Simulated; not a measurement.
Ni+, 27 electrons, occupied as [Ne] 3s1 3p6 3d10 (not the ground configuration). Method: Dirac Kohn-Sham, OLYP, spin-unpolarised, spherical densities, point nucleus; computed with a radial shooting solver on a logarithmic mesh with Libxc functionals.

Normalised radial functions P(r) = r R(r) (large component), r in bohr:

r	2p1/2	3d5/2	4s1/2
0.004138	0.0144	0.0000	0.0328
0.006323	0.0299	0.0001	0.0465
0.009585	0.0616	0.0002	0.0634
0.01465	0.1282	0.0006	0.0819
0.0222	0.2568	0.0019	0.0956
0.03393	0.4983	0.0062	0.0928
0.05184	0.8977	0.0189	0.0551
0.07859	1.4320	0.0527	-0.0268
0.1201	1.9512	0.1358	-0.1306
0.182	2.0817	0.3006	-0.1639
0.2782	1.5641	0.5644	-0.0267
0.4217	0.7218	0.8400	0.2089
0.6444	0.1605	0.9638	0.2523
0.9846	0.0127	0.8305	-0.0679
1.493	0.0002	0.5557	-0.4818
2.281	0.0000	0.2852	-0.6480
3.457	0.0000	0.1099	-0.4867
5.283	0.0000	0.0244	-0.1844
8.008	0.0000	0.0021	-0.0261
12.24	0.0000	0.0000	-0.0009

2p1/2: eigenvalue -862.09 eV, 0 radial nodes, <r> = 0.213 bohr, 90 % of the charge inside 0.349 bohr. 3d5/2: eigenvalue -13.627 eV, 0 radial nodes, <r> = 1.04 bohr, 90 % of the charge inside 1.86 bohr. 4s1/2 (empty): eigenvalue -11.353 eV, 3 radial nodes at r = 0.0700, 0.292, 0.921 bohr, <r> = 2.76 bohr, 90 % of the charge inside 4.20 bohr.

The calculation behind this took 0.12 s of wall time on one thread (processor not recorded).
